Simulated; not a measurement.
Starting geometry of a relaxation: [C3H9O2Si]+, multiplicity 3.

```xyz
15

C     -2.3422    -1.0868     0.0633
O     -1.0107    -0.8053    -0.0495
Si     0.0928     0.3985     0.0487
C     -0.1811     2.2415     0.2398
O      1.5873     0.0148    -0.1035
C      2.4699    -1.0701    -0.2886
H     -2.9487    -0.4156    -0.5152
H     -2.5056    -2.0965    -0.3882
H     -2.6766    -1.0883     1.0556
H      0.3229     2.7869    -0.5148
H     -1.2166     2.4899     0.2290
H      0.1997     2.5568     1.2377
H      3.5065    -0.6355    -0.1843
H      2.3636    -1.4677    -1.2979
H      2.3388    -1.8224     0.4680
```
Charge +1, spin multiplicity 3.

Problem. Does this structure survive relaxation with PBE0/def2-TZVP, unrestricted as run, and what comes out?

Solution. After 40 energy evaluations the energy has fallen by 61.6 kcal/mol and the intended bonds are there. The end point (Cs): minimum.

Final geometry:
Distances (Å): C1–O2 1.399, C1–H7 1.099, C1–H8 1.099, C1–H9 1.090, O2–Si3 1.695, Si3–C4 1.836, Si3–O5 1.695, C4–H10 1.094, C4–H11 1.092, C4–H12 1.092, O5–C6 1.399, C6–H13 1.099, C6–H14 1.099, C6–H15 1.090; angles (°): O2–C1–H7 106.4, O2–C1–H8 108.9, O2–C1–H9 113.0, H7–C1–H8 105.7, H7–C1–H9 110.7, H8–C1–H9 111.8, C1–O2–Si3 130.2, O2–Si3–C4 109.7, O2–Si3–O5 89.9, C4–Si3–O5 109.6, Si3–C4–H10 109.0, Si3–C4–H11 110.1, Si3–C4–H12 110.1, H10–C4–H11 109.6, H10–C4–H12 109.6, H11–C4–H12 108.4, Si3–O5–C6 130.2, O5–C6–H13 106.4, O5–C6–H14 108.9, O5–C6–H15 113.0, H13–C6–H14 105.6, H13–C6–H15 110.7, H14–C6–H15 111.8.

At this level the state lies 82.2 kcal/mol above the end found at multiplicity 1. At the end point <S²> = 2.01. Bonds are judged by distance (1.2 times the sum of covalent radii, 1.32 for bridging hydrogen, 1.5 where pieces are held stiffly; atoms across a flat four-ring of two O, N, S or halogen bridges, and doubly bridged s-block atoms, are not joined).
